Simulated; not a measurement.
Basis sets compared for Cu(CNMe)(OMe) (C₃H₆CuNO). Charge 0, multiplicity 1. Geometry r2SCAN-D4/def2-SVP. The program on 4 threads of AMD EPYC 9R14 on a shared host; times are rough, and most runs start from earlier orbitals.

```xyz
12

C    -0.573   -0.369   -0.799
C    -1.346   -2.151   -2.503
C     1.460    2.018    2.560
Cu   -0.009    0.814    0.388
N    -0.923   -1.184   -1.575
O     0.518    2.023    1.554
H    -2.295   -1.843   -2.967
H    -1.497   -3.119   -2.000
H    -0.590   -2.278   -3.294
H     1.287    1.234    3.335
H     1.464    2.988    3.105
H     2.504    1.867    2.197
```

Another isomer (singlet) lies 0.50 eV lower at PBE0-D4/def2-TZVP; other spin states weren't run for this one.

Binding counts from free atoms (C triplet, Cu doublet, N quartet, O triplet, H doublet) in the same basis, without a counterpoise term.

```tsv
level	functions	energy (Eh)	HOMO (eV)	LUMO (eV)	binding per atom (eV)	wall time
PBE-D4/def2-SVP	131	-1887.4556	-4.11	-1.56	4.20	0.85 s
PBE0-D4/def2-SVP	131	-1887.4593	-5.32	-0.75	4.04	1.4 s
```

Problem. Estimate the rows for PBE-D4/def2-TZVP (with forces), PBE0-D4/def2-TZVP.

Solution. 
| level | functions | energy (Eh) | HOMO (eV) | LUMO (eV) | binding per atom (eV) | wall time |
| --- | --- | --- | --- | --- | --- | --- |
| PBE-D4/def2-TZVP (with forces) | 236 | -1887.9915 | -4.49 | -1.82 | 4.13 | 2.1 s |
| PBE0-D4/def2-TZVP | 236 | -1887.9829 | -5.67 | -0.96 | 3.98 | 3 s |
